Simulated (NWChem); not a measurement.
```csv
,SMILES,formula,geometry optimised at
A,[CH3][Sn]([CH3])([Cl])[Cl],C2H6Cl2Sn,PBE-D3(BJ)/def2-SVP
B,CCOC(=O)OC,C4H8O3,PBE0/def2-SVP
C,[Mg]=[O],MgO,PBE-D3(BJ)/def2-SVP
D,[Cl][In]([Cl])[Cl],InCl3,PBE0/def2-SVP
```

### Question
Rank by dipole moment, lowest first, as NWChem gives it at TPSS/def2-SVP; def2 core potentials past Kr. Flexible species stand in one conformer each, which need not be the lowest.

### Answer
D (0.00 D), B (0.54 D), A (3.91 D), C (6.86 D)
